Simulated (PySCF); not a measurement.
## Quadrupole couplings in `InChI=1S/AsB2H5/c1-3-2/h3H,1-2H2`

Atom-mapped SMILES (the numbers label the heavy atoms): `[BH2:1][BH:2][AsH2:3]`. Each H is labelled by its parent atom.

Level of theory for the field gradients with picture change: PBE0/pcJ-1 (dyall-v2z on As), 2c X2C, spin–orbit coupling included (SNSO), no solvent, Gaussian nuclear model, structure from PBE0-D3(BJ)/def2-SVP (PySCF integrals, density fitting).

Quadrupole moments (barn): 75As 0.314, 11B 0.04059.

(1) Give Vzz, the asymmetry η and eQq/h.

(2) Where would the pure NQR of 75As at As3 lie?

(3) What do the heavy atoms' gradients become without picture change, and without relativity?

## Answers

(1) 
```tsv
nucleus	atoms	Vzz (au)	η	eQq/h (MHz)
75As	As3	-1.953	0.62	-144.1
11B	B1	0.597	0.16	5.70
11B	B2	0.538	0.38	5.14
```

(2) I = 3/2: ν = ½|eQq/h|(1 + η²/3)^½ = 77 MHz, an estimate for the free molecule; solids mostly lie some per cent lower.

(3) 
| atoms | with picture change | without | non-relativistic |
| --- | --- | --- | --- |
| As3 | -1.953 | -2.007 | -1.917 |

Vzz in au. Without picture change the untransformed operator acts on decoupled orbitals, whose amplitude near the nucleus is too large.

Cost: of two timed runs behind this (PBE0/pcJ-1 As:dyall-v2z NMR shielding; inputs of 8 atoms), the shorter took 16 s of wall time and the longer 51 s, on one thread of Arm Neoverse V2. The hosts were shared with other jobs, which can slow a run.
